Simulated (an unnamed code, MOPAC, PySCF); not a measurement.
Pair of molecules: AsH3 (SMILES [AsH3]) (first 4 atoms) with H4OSi (SMILES O[SiH3]); geometry from B3LYP-D3(BJ)/def2-TZVP, rigid monomers moved along the line of their centres of mass till As1···H7 is 3.62 Å.
(charge 0, multiplicity 1):
```xyz
10

As    -0.37087    -0.12669    -0.24454
H     -1.82746    -0.18720    -0.67451
H      0.14982    -0.50947    -1.62038
H     -0.25697     1.36492    -0.51510
O      1.01580    -1.42941     3.92067
Si     0.89290    -0.17080     4.97731
H      0.75685    -1.26138     3.00518
H      1.77788     0.96069     4.59868
H      1.29797    -0.69426     6.29758
H     -0.49531     0.35317     5.05363
```

Counterpoise-corrected where a basis set is named; no monomer relaxation. Rows marked so take none.

Cores are frozen in the correlated methods. Filled d and f shells under p-block atoms count as core. CBS(a, b) extrapolates the correlation energy as X⁻³ and adds the Hartree–Fock energy of set b. Rows in STO-3G carry no dispersion term and start afresh at each structure; the Pople sets are all-electron and without relativity. The state reached by PM6 isn't checked.

Codes used: unnamed code; MOPAC for PM6 (differences of heats of formation); PySCF for STO-3G rows. Values without a source in brackets are computed.

### Question
What interaction energy does MP2/CBS(def2-SVPD, def2-TZVPPD) + ΔCCSD(T)/def2-SVPD give?

### Answer
-1.4 kcal/mol

### Question
Estimate the interaction energy that HF/STO-3G (no counterpoise) returns for this input.

### Answer
-0.8 kcal/mol

### Question
Predict the interaction energy from PM6.

### Answer
-0.4 kcal/mol
